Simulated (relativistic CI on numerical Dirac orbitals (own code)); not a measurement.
## At7+: computed level list

Calculated at this level of theory: Dirac-Coulomb-Breit CI, separate exchange-only KLI orbitals for each configuration, model QED, unscaled Slater integrals (own radial code, finite nucleus).

Configurations in the expansion (outside the closed core [Kr] 4d10 4f14): 5s2.5p6.5d10, 5s2.5p6.5d9.6s, 5s2.5p6.5d9.5f, 5s2.5p6.5d9.6p, 5s2.5p6.5d9.5g, 5s2.5p6.5d9.6d, 5s2.5p6.5d9.7s, 5s2.5p6.5d9.7p, 5s2.5p5.5d10.5f, 5s2.5p6.5d9.6f, 5s2.5p6.5d9.7d, 5s2.5p6.5d9.8s, 5s2.5p6.5d9.8p, 5s2.5p6.5d9.7f, 5s2.5p5.5d10.5g, 5s2.5p5.5d10.6s, 5s.5p6.5d10.5f, 5s2.5p5.5d10.6p, 5s.5p6.5d10.5g, 5s2.5p5.5d10.6d. Double excitations out of closed p, d and f shells are left out; levels of such configurations are missing from the list, as are those of other unlisted configurations, and high levels can miss mixing partners.

| No. | Configuration | Term | J | E (eV) | % | Next component (%) | Landé g |
| --- | --- | --- | --- | --- | --- | --- | --- |
| 1 | 5s2.5p6.5d10 | 1S | 0 | 0.0000 | 100 |  |  |
| 2 | 5s2.5p6.5d9.6s | 3D | 3 | 29.5847 | 100 |  | 1.333 |
| 3 | 5s2.5p6.5d9.6s | 3D | 2 | 30.2858 | 57 | 43 1D | 1.094 |
| 4 | 5s2.5p6.5d9.6s | 3D | 1 | 33.6390 | 100 |  | 0.498 |
| 5 | 5s2.5p6.5d9.6s | 1D | 2 | 34.2726 | 57 | 43 3D | 1.072 |
| 6 | 5s2.5p6.5d9.6p | 3P° | 2 | 43.8008 | 65 | 25 3D° | 1.358 |
| 7 | 5s2.5p6.5d9.6p | 3F° | 3 | 44.3397 | 49 | 33 1F° | 1.098 |
| 8 | 5s2.5p6.5d9.6p | 3F° | 2 | 48.0430 | 83 | 7 1D° | 0.750 |
| 9 | 5s2.5p6.5d9.6p | 3P° | 1 | 48.6656 | 49 | 42 3D° | 1.031 |
| 10 | 5s2.5p6.5d9.6p | 3F° | 4 | 49.8097 | 100 |  | 1.250 |
| 11 | 5s2.5p6.5d9.6p | 1D° | 2 | 50.4407 | 60 | 26 3P° | 1.152 |
| 12 | 5s2.5p6.5d9.6p | 1P° | 1 | 50.5640 | 78 | 21 3P° | 1.100 |
| 13 | 5s2.5p6.5d9.6p | 3D° | 3 | 51.0058 | 73 | 26 1F° | 1.245 |
| 14 | 5s2.5p6.5d9.6p | 3P° | 0 | 53.0527 | 99 |  |  |
| 15 | 5s2.5p6.5d9.6p | 3F° | 3 | 54.2533 | 50 | 41 1F° | 1.073 |
| 16 | 5s2.5p6.5d9.6p | 3D° | 1 | 54.3543 | 57 | 30 3P° | 0.866 |
| 17 | 5s2.5p6.5d9.6p | 3D° | 2 | 54.9132 | 56 | 25 1D° | 1.071 |
| 18 | 5s2.5p6.5d9.5f | 3P° | 0 | 63.0847 | 99 |  |  |
| 19 | 5s2.5p6.5d9.5f | 3P° | 1 | 63.5456 | 91 | 8 3D° | 1.418 |
| 20 | 5s2.5p6.5d9.5f | 3P° | 2 | 64.3397 | 69 | 20 3D° | 1.382 |
| 21 | 5s2.5p6.5d9.5f | 3H° | 6 | 64.7164 | 100 |  | 1.166 |
| 22 | 5s2.5p6.5d9.5f | 3H° | 5 | 65.0620 | 63 | 35 1H° | 1.024 |
| 23 | 5s2.5p6.5d9.5f | 3F° | 2 | 65.7249 | 38 | 38 1D° | 0.910 |
| 24 | 5s2.5p6.5d9.5f | 3D° | 3 | 65.7984 | 48 | 48 3F° | 1.190 |
| 25 | 5s2.5p6.5d9.5f | 3F° | 4 | 66.0507 | 78 | 18 3G° | 1.203 |
| 26 | 5s2.5p6.5d9.5f | 1G° | 4 | 66.2576 | 43 | 31 3H° | 0.957 |
| 27 | 5s2.5p6.5d9.5f | 3G° | 5 | 66.5533 | 74 | 21 1H° | 1.150 |
| 28 | 5s2.5p6.5d9.5f | 1F° | 3 | 66.9975 | 38 | 24 3D° | 1.040 |
| 29 | 5s2.5p6.5d9.5f | 3D° | 1 | 67.4038 | 90 | 8 3P° | 0.587 |
| 30 | 5s2.5p6.5d9.5f | 3D° | 2 | 68.6767 | 40 | 30 3P° | 1.217 |
| 31 | 5s2.5p6.5d9.6d | 3S | 1 | 68.7054 | 66 | 31 3P | 1.805 |
| 32 | 5s2.5p6.5d9.5f | 3H° | 4 | 69.0441 | 68 | 19 1G° | 0.870 |
| 33 | 5s2.5p6.5d9.5f | 1H° | 5 | 69.5642 | 43 | 32 3H° | 1.058 |
| 34 | 5s2.5p6.5d9.6d | 3G | 4 | 69.5840 | 53 | 43 1G | 1.036 |
| 35 | 5s2.5p6.5d9.6d | 3D | 2 | 69.7483 | 46 | 45 3P | 1.280 |
| 36 | 5s2.5p6.5d9.5f | 3F° | 2 | 69.7560 | 61 | 21 1D° | 0.823 |
| 37 | 5s2.5p6.5d9.6d | 3F | 3 | 70.1156 | 43 | 36 3D | 1.133 |
| 38 | 5s2.5p6.5d9.6d | 1P | 1 | 70.1600 | 56 | 24 3D | 1.014 |
| 39 | 5s2.5p6.5d9.5f | 3F° | 3 | 70.2562 | 36 | 36 3G° | 1.006 |
| 40 | 5s2.5p6.5d9.6d | 3G | 5 | 70.2860 | 100 |  | 1.200 |
| 41 | 5s2.5p6.5d9.5f | 3G° | 4 | 70.6082 | 46 | 36 1G° | 1.068 |
| 42 | 5s2.5p6.5d9.6d | 3D | 3 | 70.8370 | 48 | 42 1F | 1.145 |
| 43 | 5s2.5p6.5d9.6d | 1D | 2 | 70.8699 | 51 | 31 3P | 1.122 |
| 44 | 5s2.5p6.5d9.5f | 1F° | 3 | 71.0616 | 53 | 39 3G° | 0.929 |
| 45 | 5s2.5p6.5d9.6d | 3F | 4 | 71.0810 | 82 | 17 1G | 1.206 |
| 46 | 5s2.5p6.5d9.6d | 3P | 0 | 71.8272 | 92 | 8 1S |  |
| 47 | 5s2.5p6.5d9.6d | 1P | 1 | 73.5173 | 44 | 29 3D | 1.071 |
| 48 | 5s2.5p6.5d9.6d | 3G | 3 | 73.6413 | 82 | 16 1F | 0.797 |
| 49 | 5s2.5p6.5d9.6d | 3P | 1 | 74.2288 | 45 | 44 3D | 1.110 |
| 50 | 5s2.5p6.5d9.6d | 3F | 2 | 74.3618 | 54 | 37 1D | 0.854 |
| 51 | 5s2.5p6.5d9.6d | 3G | 4 | 74.5850 | 46 | 40 1G | 1.058 |
| 52 | 5s2.5p6.5d9.6d | 3D | 2 | 74.8183 | 46 | 27 3F | 1.076 |
| 53 | 5s2.5p6.5d9.6d | 3F | 3 | 75.1218 | 52 | 30 1F | 1.090 |
| 54 | 5s2.5p6.5d9.7s | 3D | 3 | 75.9911 | 100 |  | 1.333 |
| 55 | 5s2.5p6.5d9.7s | 1D | 2 | 76.1503 | 57 | 43 3D | 1.071 |
| 56 | 5s2.5p6.5d9.6d | 1S | 0 | 77.5543 | 88 | 8 3P |  |
| 57 | 5s2.5p6.5d9.5f | 1P° | 1 | 78.5588 | 78 | 14 5s2.5p6.5d9.6f 1P° | 0.995 |
| 58 | 5s2.5p6.5d9.7s | 3D | 1 | 80.0694 | 100 |  | 0.498 |
| 59 | 5s2.5p6.5d9.7s | 3D | 2 | 80.1858 | 57 | 43 1D | 1.094 |
| 60 | 5s2.5p6.5d9.7p | 3P° | 2 | 81.7569 | 63 | 27 3D° | 1.352 |
| 61 | 5s2.5p6.5d9.7p | 3F° | 3 | 81.9193 | 47 | 35 1F° | 1.097 |
| 62 | 5s2.5p6.5d9.7p | 3F° | 4 | 84.1409 | 100 |  | 1.250 |
| 63 | 5s2.5p6.5d9.7p | 1D° | 2 | 84.3110 | 46 | 30 3P° | 1.149 |
| 64 | 5s2.5p6.5d9.7p | 1P° | 1 | 84.3291 | 44 | 43 3P° | 1.156 |
| 65 | 5s2.5p6.5d9.7p | 3D° | 3 | 84.5758 | 75 | 24 1F° | 1.249 |
| 66 | 5s2.5p6.5d9.7p | 3F° | 2 | 85.9434 | 75 | 24 1D° | 0.753 |
| 67 | 5s2.5p6.5d9.7p | 1P° | 1 | 86.2243 | 46 | 35 3D° | 0.907 |
| 68 | 5s2.5p6.5d9.7p | 3P° | 0 | 87.8994 | 99 |  |  |
| 69 | 5s2.5p6.5d9.7p | 3D° | 1 | 88.3393 | 53 | 40 3P° | 0.933 |
| 70 | 5s2.5p6.5d9.7p | 3F° | 3 | 88.3407 | 51 | 40 1F° | 1.069 |

Energies count from the lowest computed level; ° marks odd parity.

The mean weight of the leading LS term, summed over parents, in these 70 levels is 66 %, and that of the leading jj configuration (from the same eigenvectors) 90 %, so jj coupling describes them better and the LS labels are nominal.

At this charge configurations can still be misplaced by up to about 7 % of their energy. Levels and lines within the n = 5 or 6 shells can be off by up to 10 % or somewhat more, and those that change n by about 2 %, since core polarisation is missing. Levels that differ in their count of f electrons can be misplaced by several ten thousand cm⁻¹, since the correlation energy of f electrons is missing or only estimated; rates across such gaps can be off by orders of magnitude.

LS names give the leading component of a level, which can be under half, so a name can repeat, a term be missing and a line seem to break the LS rules.

The run behind this took 3 s (wall time) on one thread of Intel Xeon Platinum 8375C (Ice Lake). The host was shared with other jobs, which can slow a run.
